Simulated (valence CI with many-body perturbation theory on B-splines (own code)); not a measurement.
**Forbidden lines of Ac39+**

Computed by relativistic CI+MBPT: four valence electrons over a frozen Dirac-Fock core [Kr] 4d10, radial functions for each j: 8 s, 8 p, 9 d, 9 f, 6 g, 3 h, 2 i, with the one-electron correlation potential Σ1, the two-electron term Σ2, the three-electron term Σ3, Breit, model QED; selected CI, second order for the rest, scaled by the run's own slope (own B-spline code, finite nucleus).

No measured spectrum was set against this ion. As an estimate, large intervals hold to a few tenths of a per cent, small ones and those within an open d or f shell to about a per cent. Core correlation moves these levels by up to 7600 cm⁻¹, and in measured spectra 5 to 20 % of such shifts remained as error; rates that hang on mixing are uncertain with them. Only levels of the ground parity were solved; by the run's estimate the other parity begins above the list, which can be wrong where configurations are misplaced.

Lines 1 to 50 of 120 in falling wavelength, among levels below 318770 cm⁻¹, chosen from the decays that carry over 1 % of a level's rate. Wavelengths and rates use the calculated energies. Electric multipoles are in the length gauge, E1 and E2 with the static RPA response of the core. S is in atomic units (e²a₀⁴ for E2 and M2, e²a₀⁶ for E3), for M1 in squared Bohr magnetons. Weak lines are less certain than strong ones. Lines between different terms over intervals too small for the method are left out, as are lines whose strength nearly cancels. Where a level lies close to another of its J and parity, the split of strength between their lines is uncertain.

Levels are named by their leading jj configuration (3d3/2^4 stands for four electrons in 3d with j = 3/2), which in mixed levels can hold well under half, so a name can repeat and another be missing. Letters in brackets count levels of one name in rising energy.

```csv
λ vac (nm),Upper,Lower,Type,A (s⁻¹),S (a.u.)
1404,(4f5/2^3 4f7/2) J=8,(4f5/2^3 4f7/2) J=7,M1,4.19e+00,7.31e+00
886.3,(4f5/2^3 4f7/2) J=7,(4f5/2^3 4f7/2) J=6 [a],M1,3.22e+01,1.25e+01
709.4,(4f5/2^2 4f7/2^2) J=0 [a],(4f5/2^2 4f7/2^2) J=1,M1,9.78e+01,1.29e+00
560.8,(4f5/2^3 4f7/2) J=3 [a],(4f5/2^3 4f7/2) J=4 [a],M1,1.16e+02,5.32e+00
515.4,(4f5/2^2 4f7/2^2) J=3 [b],(4f5/2^3 4f7/2) J=4 [c],M1,1.02e+02,3.64e+00
411.2,(4f5/2^4) J=0,(4f5/2^3 4f7/2) J=1 [a],M1,3.85e-01,9.92e-04
392.6,(4f5/2^3 4f7/2) J=2 [b],(4f5/2^3 4f7/2) J=1 [a],M1,6.46e+01,7.24e-01
345.0,(4f5/2^3 4f7/2) J=4 [a],(4f5/2^3 4f7/2) J=5 [a],M1,2.31e+02,3.17e+00
336.7,(4f5/2^2 4f7/2^2) J=5 [c],(4f5/2^2 4f7/2^2) J=4 [a],M1,5.29e+02,8.24e+00
333.9,(4f5/2^2 4f7/2^2) J=9,(4f5/2^2 4f7/2^2) J=8 [a],M1,2.20e+02,5.76e+00
312.4,(4f5/2^3 4f7/2) J=6 [a],(4f5/2^3 4f7/2) J=5 [a],M1,1.16e+03,1.71e+01
288.4,(4f5/2^2 4f7/2^2) J=5 [c],(4f5/2^3 4f7/2) J=4 [c],M1,1.60e+02,1.57e+00
276.4,(4f5/2^2 4f7/2^2) J=5 [a],(4f5/2^3 4f7/2) J=4 [b],M1,6.64e+02,5.72e+00
266.5,(4f5/2^2 4f7/2^2) J=2 [c],(4f5/2^3 4f7/2) J=1 [b],M1,9.01e+02,3.16e+00
260.0,(4f5/2^2 4f7/2^2) J=0 [a],(4f5/2^3 4f7/2) J=1 [b],M1,2.80e+02,1.82e-01
248.4,(4f5/2^2 4f7/2^2) J=5 [b],(4f5/2^3 4f7/2) J=4 [b],M1,4.01e+02,2.51e+00
241.9,(4f5/2^2 4f7/2^2) J=8 [b],(4f5/2^2 4f7/2^2) J=7 [a],M1,6.67e+02,5.95e+00
241.7,(4f5/2^2 4f7/2^2) J=5 [b],(4f5/2^2 4f7/2^2) J=6 [a],M1,1.49e+02,8.57e-01
235.7,(4f5/2^3 4f7/2) J=4 [b],(4f5/2^3 4f7/2) J=3 [b],M1,1.54e+03,6.72e+00
227.7,(4f5/2^4) J=2,(4f5/2^4) J=4,E2,3.36e-02,9.18e-03
227.7,(4f5/2^2 4f7/2^2) J=2 [d],(4f5/2^3 4f7/2) J=1 [b],M1,3.45e+02,7.54e-01
225.2,(4f5/2^3 4f7/2) J=5 [b],(4f5/2^3 4f7/2) J=6 [a],M1,2.28e+02,1.06e+00
217.9,(4f5/2^2 4f7/2^2) J=3 [b],(4f5/2^3 4f7/2) J=4 [b],M1,1.22e+02,3.29e-01
213.2,(4f5/2^3 4f7/2) J=4 [c],(4f5/2^3 4f7/2) J=5 [b],M1,5.03e+02,1.63e+00
210.8,(4f5/2^3 4f7/2) J=5 [b],(4f5/2^3 4f7/2) J=4 [a],M1,1.15e+03,4.39e+00
199.9,(4f5/2^3 4f7/2) J=4 [b],(4f5/2^3 4f7/2) J=3 [a],M1,6.60e+02,1.76e+00
171.7,(4f5/2^3 4f7/2) J=1 [b],(4f5/2^3 4f7/2) J=2 [b],M1,3.08e+02,1.73e-01
170.6,(4f5/2^3 4f7/2) J=1 [a],(4f5/2^4) J=2,M1,4.91e+03,2.71e+00
169.7,(4f5/2^2 4f7/2^2) J=4 [b],(4f5/2^3 4f7/2) J=4 [b],M1,8.33e+02,1.36e+00
168.3,(4f5/2^3 4f7/2) J=1 [b],(4f5/2^4) J=0,M1,6.26e+03,3.32e+00
168.0,(4f5/2^3 4f7/2) J=6 [b],(4f5/2^3 4f7/2) J=5 [b],M1,5.30e+02,1.21e+00
164.8,(4f5/2^2 4f7/2^2) J=5 [b],(4f5/2^3 4f7/2) J=5 [b],M1,3.43e+03,6.27e+00
157.0,(4f5/2^2 4f7/2^2) J=6 [a],(4f5/2^3 4f7/2) J=6 [a],M1,2.41e+03,4.50e+00
149.2,(4f5/2^2 4f7/2^2) J=7 [a],(4f5/2^3 4f7/2) J=7,M1,5.07e+03,9.36e+00
148.3,(4f5/2^3 4f7/2) J=5 [a],(4f5/2^4) J=4,M1,1.30e+04,1.73e+01
147.4,(4f5/2^3 4f7/2) J=4 [b],(4f5/2^3 4f7/2) J=4 [a],M1,9.41e+02,1.01e+00
145.1,(4f5/2^3 4f7/2) J=4 [c],(4f5/2^3 4f7/2) J=3 [b],M1,4.08e+03,4.16e+00
142.6,(4f5/2^2 4f7/2^2) J=8 [a],(4f5/2^3 4f7/2) J=8,M1,8.09e+03,1.48e+01
142.2,(4f5/2^3 4f7/2) J=3 [a],(4f5/2^4) J=2,M1,1.47e+03,1.10e+00
140.4,(4f5/2^2 4f7/2^2) J=2 [a],(4f5/2^3 4f7/2) J=2 [b],M1,2.02e+03,1.04e+00
136.6,(4f5/2^3 4f7/2) J=2 [a],(4f5/2^4) J=2,M1,5.46e+03,2.58e+00
135.3,(4f5/2^2 4f7/2^2) J=4 [a],(4f5/2^3 4f7/2) J=3 [b],M1,1.61e+03,1.33e+00
134.8,(4f5/2^2 4f7/2^2) J=3 [a],(4f5/2^3 4f7/2) J=2 [b],M1,6.18e+02,3.93e-01
130.9,(4f5/2^3 4f7/2) J=5 [b],(4f5/2^3 4f7/2) J=5 [a],M1,8.00e+02,7.31e-01
130.7,(4f5/2^3 4f7/2) J=4 [c],(4f5/2^3 4f7/2) J=3 [a],M1,1.87e+02,1.39e-01
129.9,(4f5/2^2 4f7/2^2) J=2 [b],(4f5/2^3 4f7/2) J=2 [b],M1,5.99e+03,2.43e+00
129.4,(4f5/2^2 4f7/2^2) J=8 [a],(4f5/2^3 4f7/2) J=7,M1,3.94e+03,5.39e+00
129.2,(4f5/2^2 4f7/2^2) J=2 [a],(4f5/2^3 4f7/2) J=3 [b],M1,3.51e+03,1.40e+00
128.3,(4f5/2^3 4f7/2) J=3 [b],(4f5/2^4) J=2,M1,1.25e+04,6.84e+00
127.7,(4f5/2^2 4f7/2^2) J=7 [a],(4f5/2^3 4f7/2) J=6 [a],M1,1.01e+04,1.17e+01
```

Time and hardware: the calculation behind this needed 3.7 min of wall time on one thread of Intel Xeon at 2.3 GHz. The host was shared, so the time is rough.
